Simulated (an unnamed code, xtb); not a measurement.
One start relaxed at several levels (xtb for GFN2-xTB, else the unnamed code in def2-TZVP; correlated levels with the program's default frozen cores; the unnamed code runs restricted): C3H5Cl (intended: SMILES C=C(C)Cl), positions of C1 and Cl4 exchanged.

```xyz
9

C     -2.0935     0.1241    -0.7646
C     -0.4122     0.1538    -0.2523
C      0.0588    -0.8632     0.7456
Cl     0.4176     1.0678    -0.7665
H      0.0567     1.7910    -1.4910
H      1.4622     1.1065    -0.4732
H     -0.5500    -0.7805     1.6698
H      1.1281    -0.7189     1.0116
H     -0.0678    -1.8807     0.3206
```
Charge 0, spin multiplicity 1.

MP2 started from a stationary point reached with PBE0-D3(BJ)/def2-TZVP. Bonds are judged by distance (1.2 times the sum of covalent radii, 1.32 for bridging hydrogen, 1.5 where pieces are held stiffly; atoms across a flat four-ring of two O, N, S or halogen bridges, and doubly bridged s-block atoms, are not joined).

| level | first stationary point | lowering from it (kcal/mol) | final structure | point group | C–C bonds (Å) | Cl–H bonds (Å) | C–H bonds (Å) | lowest mode (cm⁻¹) | rough cost (core-s, shared machine) |
|---|---|---|---|---|---|---|---|---|---|
| GFN2-xTB | not proven a minimum (small imaginary modes left: 14i cm⁻¹) | 0.0 | complex of C3H4 + ClH (Cl···H between the pieces 3.3 Å), C#CC.Cl | C1 | 1.196 to 1.446 | 1.281 | 1.049 to 1.090 | 14i | - |
| PBE0-D3(BJ) | minimum of the loosely bound pieces | 0.0 | complex of C3H4 + ClH (Cl···H between the pieces 3.1 Å), C#CC.Cl | Cs | 1.200 to 1.449 | 1.280 | 1.064 to 1.093 | 36 | 200 |
| MP2 | very flat minimum (lowest mode 9i cm⁻¹; its symmetry is not resolved) | 0.0 | complex of C3H4 + ClH (Cl···H between the pieces 3.1 Å), C#CC.Cl | Cs | 1.214 to 1.458 | 1.276 | 1.064 to 1.091 | 9i | 300 (from a pre-relaxed start) |

Distances between the pieces and their soft modes are only loosely converged.
GFN2-xTB: Another start of this set ends 36.6 kcal/mol lower at this level (the intended structure, SMILES C=C(C)Cl; Cs).
PBE0-D3(BJ): Another start of this set ends 35.7 kcal/mol lower at this level (the intended structure, SMILES C=C(C)Cl; Cs).
MP2: Another start of this set ends 29.3 kcal/mol lower at this level (the intended structure, SMILES C=C(C)Cl; Cs).
